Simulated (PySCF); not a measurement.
Dipole moment of molecules with a metal or metalloid centre, at PBE and at B3LYP.

Values in D, from PySCF. Where two bases are given, the first is that of PBE. B3LYP is a level with its own limits.

```csv
system,basis,PBE,B3LYP,PBE − B3LYP
Ge(Me)2(SMe)2 singlet,def2-SVP,2.09,2.07,0.02
Al2(mu-F)2(Me)4 singlet,def2-SVP,0.00,0.01,0.00
B(F)2(SH) singlet,def2-TZVP,1.24,1.29,-0.06
Si(Cl)3(nBu) singlet,def2-SVP,1.87,1.86,0.01
B(Cl)(I)(Me) singlet,def2-TZVP,1.36,1.41,-0.05
B(H)2(Me)(MeCN) singlet,def2-TZVP,6.83,7.22,-0.39
Se(Me)(GeH3) singlet,def2-TZVP,1.31,1.33,-0.02
Ga(F)2(nPr) singlet,def2-TZVP,3.76,3.88,-0.12
Al(H)2(OEt) singlet,def2-TZVP,1.08,1.07,0.01
B(H)2(Cl) singlet,def2-TZVP,0.40,0.55,-0.15
C[Si](C)(O)O[Si](O)(O)O singlet,def2-SVP,1.77,1.78,-0.01
Ga(H)(SH)2 singlet,def2-TZVP,1.97,2.06,-0.08
CB(C)C[Si](Cl)(Cl)Cl singlet,def2-TZVP,1.73,1.79,-0.06
In(H)2(SiH3) singlet,def2-TZVP,0.09,0.07,0.02
Sn(Me)(Vi)(OMe)2 singlet,def2-SVP,2.54,2.73,-0.19
Sn(I)(NH2) singlet,def2-TZVP,3.30,3.44,-0.13
Sn(H)(OH)(NH2)2 singlet,def2-TZVP,1.21,1.22,-0.02
Sn(All)2(H)2 singlet,def2-SVP,0.95,0.98,-0.03
K(OH) singlet,def2-TZVP,6.70,6.86,-0.16
boron monoxide dimer singlet,def2-TZVP,0.00,0.00,0.00
Ge(OH)3(SiMe3) singlet,def2-SVP,1.80,1.97,-0.17
Al(All)(H)2 singlet,def2-TZVP,1.36,1.35,0.02
CB(C)NB(C)C singlet,def2-SVP,0.50,0.52,-0.02
CB(C)[SiH2][SiH](C)C singlet,def2-SVP,0.84,0.82,0.01
```

The mean difference from B3LYP is -0.07 D (median -0.03) and the mean absolute one 0.07 D (median 0.03); PBE lies above in 6 and below in 18 of 24 cases. It is closest for boron monoxide dimer singlet (0.00), Al2(mu-F)2(Me)4 singlet (0.00), Si(Cl)3(nBu) singlet (0.01) and furthest off for B(H)2(Me)(MeCN) singlet (-0.39), Sn(Me)(Vi)(OMe)2 singlet (-0.19), Ge(OH)3(SiMe3) singlet (-0.17).
